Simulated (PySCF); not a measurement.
A series of derivatives of c1cc2sccc2o1

Parent skeleton `[cH:1]1[cH:2][c:3]2[s:4][cH:5][cH:6][c:7]2[o:8]1`; one hydrogen on atom 5 is replaced by X. Hydrogens on one atom are averaged.

- NMR shieldings at PBE0/pcSseg-1/GIAO
- GFN2-xTB geometry
- program: PySCF 2.14.0 with density-fitted response routines
- one conformer, no solvent, no relativistic terms

Chemical shifts δ = σref − σ; 13C (186.93 ppm), 1H (31.72 ppm) vs TMS; 33S (503.73 ppm) vs CS2; 17O (336.08 ppm) vs H2O, all at this level.

Parent (X = H): C1 150.1, C2 112.5, C3 136.2, S4 135.7, C5 132.3, C6 114.8, C7 163.9, O8 267.8, H(C1) 7.66 ppm. Effects are Δδ = δ(X) − δ(H), positive for deshielding.

(1) Give Δδ (ppm) for X = CF=CF2, CH2NH2, N=CH2.

(2) Which position responds most, and to which substituents?

Results:

(1) 
```
     X                  SMILES    C1    C2    C3     S4     C5     C6    C7    O8  H(C1)
CF=CF2  FC(F)=C(F)c1cc2occc2s1  +0.4  +0.2  +2.7   -4.5   +3.6   -2.8  -0.6  +0.5  -0.02
CH2NH2          NCc1cc2occc2s1  -1.2  +0.1  -1.6   -5.5  +28.4   -3.3  -0.5  +1.5  -0.08
 N=CH2         C=Nc1cc2occc2s1  -0.6  +0.3  +0.9  +15.7  +32.5  -16.9  -2.3  +1.5  -0.04
```

(2) C5: from +3.6 ppm with CF=CF2 to +32.5 ppm with N=CH2.

Unscaled 17O shifts of doubly bonded oxygen tend to come out too high, by tens of ppm or more. Experimental scales use liquid or dissolved standards, which lie at an offset from isolated H2O (liquid H2O: subtract about 36 ppm).

Cost: 4 timed runs behind this (PBE0/pcSseg-1 NMR shielding; inputs of 12 to 17 atoms) needed 20 to 66 s of wall time each, on one thread (processor not recorded).
